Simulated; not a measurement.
Reaction (substitution at a C–S bond): `C/C=C\[S][AlH2]` + NH₃ → `C/C=C/N` + `[AlH2][SH]`

Gas-phase electronic energies from the program, PBE0-D4/def2-TZVP geometries. CCSD(T)/CBS adds triple-zeta CCSD(T) − MP2 to the extrapolated MP2 energy (def2 sets, frozen cores). This one scheme is used for every species. Double bonds are as drawn, so ΔE can hold a change between cis and trans. DFT in def2-TZVPP. Each species was taken in one conformer, which may not be the lowest.

```csv
species,B2PLYP energy (Eh)
`C/C=C\[S][AlH2]`,-758.85911
NH₃,-56.53655
`C/C=C/N`,-173.17460
`[AlH2][SH]`,-642.22390
```

Problem. Work out ΔE.

Solution. ΔE = (-173.17460) + (-642.22390) − (-758.85911) − (-56.53655) = -0.00284 Eh = -7.5 kJ/mol. CCSD(T)/CBS gives +7.6 kJ/mol.

Largest T1 diagnostic among the species: 0.012.

The D4 term adds +14.0 kJ/mol with B3LYP and +7.5 kJ/mol with PBE0; it sums over pairs of atoms, weighted by their polarisabilities, and B3LYP, whose exchange is more repulsive, gets the larger term. In def2-TZVPP, CCSD(T) changes the Hartree–Fock value by +34.7 kJ/mol (the triples alone add +7.2 kJ/mol) and MP2 changes it by +45.2 kJ/mol.

B3LYP here is the variant with VWN-RPA as its local correlation; programs differ in this.

Wall times of runs on species here (4 to 12 atoms): PBE0-D4/def2-TZVPP single point (4 runs), 0.46 to 4 s each; CCSD(T)/def2-TZVPP single point (4 runs), 1.6 s to 2.9 min each. They ran on 2 to 4 threads of AMD EPYC 7R13 or Arm Neoverse V1 (where recorded). Some hosts were shared with other jobs. The program was a development build.
